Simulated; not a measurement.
Species: the radon ion Rn3+. Configuration: [Hg] 6p3 (the NIST ground configuration).

Calculated with a radial shooting solver on a logarithmic mesh with Libxc functionals: Dirac Kohn-Sham, PBE, spin-unpolarised, spherical densities, point nucleus; open shells fill j = l - 1/2 first.

Energy parts (hartree):
total: -23619.2182
kinetic: 28039.7983
electron-nucleus: -60136.3667
Hartree: 8900.7859
exchange-correlation: -423.4357

Orbitals (lengths in bohr, moments of r in powers of bohr; r(90%) holds 90 % of the orbital's charge):
| orbital | occ. | eigenvalue (hartree) | <1/r> | r(90%) | <r> | <r^2> | small-component weight |
|---|---|---|---|---|---|---|---|
| 1s1/2 | 2 | -3619.308 | 109.5 | 0.0277 | 0.01503 | 0.0003148 | 1.09e-01 |
| 2s1/2 | 2 | -659.3123 | 27.30 | 0.0984 | 0.06249 | 0.004692 | 2.54e-02 |
| 2p1/2 | 2 | -634.2058 | 27.21 | 0.0857 | 0.05102 | 0.003277 | 2.55e-02 |
| 2p3/2 | 4 | -533.0812 | 21.08 | 0.0982 | 0.06045 | 0.004452 | 2.21e-02 |
| 3s1/2 | 2 | -162.5129 | 9.983 | 0.240 | 0.1625 | 0.03036 | 8.62e-03 |
| 3p1/2 | 2 | -151.1646 | 9.884 | 0.231 | 0.1532 | 0.02747 | 8.56e-03 |
| 3p3/2 | 4 | -128.2913 | 8.273 | 0.255 | 0.1703 | 0.03371 | 7.57e-03 |
| 3d3/2 | 4 | -109.9481 | 8.175 | 0.229 | 0.1475 | 0.02553 | 7.46e-03 |
| 3d5/2 | 6 | -105.1618 | 7.830 | 0.236 | 0.1526 | 0.02721 | 7.20e-03 |
| 4s1/2 | 2 | -39.59364 | 4.258 | 0.511 | 0.3564 | 0.1435 | 3.03e-03 |
| 4p1/2 | 2 | -34.59861 | 4.145 | 0.517 | 0.3563 | 0.1446 | 2.93e-03 |
| 4p3/2 | 4 | -28.84914 | 3.590 | 0.566 | 0.3915 | 0.1742 | 2.55e-03 |
| 4d3/2 | 4 | -20.78914 | 3.400 | 0.583 | 0.3924 | 0.1776 | 2.34e-03 |
| 4d5/2 | 6 | -19.71848 | 3.279 | 0.599 | 0.4033 | 0.1875 | 2.25e-03 |
| 4f5/2 | 6 | -9.19862 | 2.975 | 0.635 | 0.4043 | 0.1937 | 1.90e-03 |
| 4f7/2 | 8 | -8.93984 | 2.929 | 0.643 | 0.4101 | 0.1991 | 1.86e-03 |
| 5s1/2 | 2 | -8.50014 | 1.823 | 1.09 | 0.7693 | 0.6622 | 8.84e-04 |
| 5p1/2 | 2 | -6.69234 | 1.705 | 1.16 | 0.8112 | 0.7400 | 7.94e-04 |
| 5p3/2 | 4 | -5.48969 | 1.502 | 1.28 | 0.8949 | 0.9004 | 6.70e-04 |
| 5d3/2 | 4 | -2.90150 | 1.253 | 1.55 | 1.052 | 1.265 | 4.85e-04 |
| 5d5/2 | 6 | -2.73777 | 1.209 | 1.60 | 1.086 | 1.347 | 4.58e-04 |
| 6s1/2 | 2 | -1.84601 | 0.7332 | 2.54 | 1.781 | 3.541 | 1.88e-04 |
| 6p1/2 | 2 | -1.38201 | 0.6396 | 2.90 | 2.019 | 4.564 | 1.45e-04 |
| 6p3/2 | 1 | -1.20645 | 0.5701 | 3.20 | 2.234 | 5.579 | 1.20e-04 |

The highest occupied level is 6p3/2 at -32.829 eV. For comparison, the ionisation energy in NIST's Atomic Spectra Database is 37 eV (theoretical). In exact Kohn-Sham theory the highest level is minus the ionisation energy, but local and semilocal functionals leave it too shallow, through self-interaction and a potential that decays too fast; potentials with the right tail come closer. Summed over all electrons, <r^2> = 47.75 bohr^2, which gives a Langevin (diamagnetic) susceptibility term of -37.8 x 10^-6 cm^3/mol.

Beside tabulated values, note that spin-unpolarised runs miss the spin-polarisation part of the exchange energy of open shells.

Run time: the run behind this needed 0.19 s on one thread (processor not recorded).
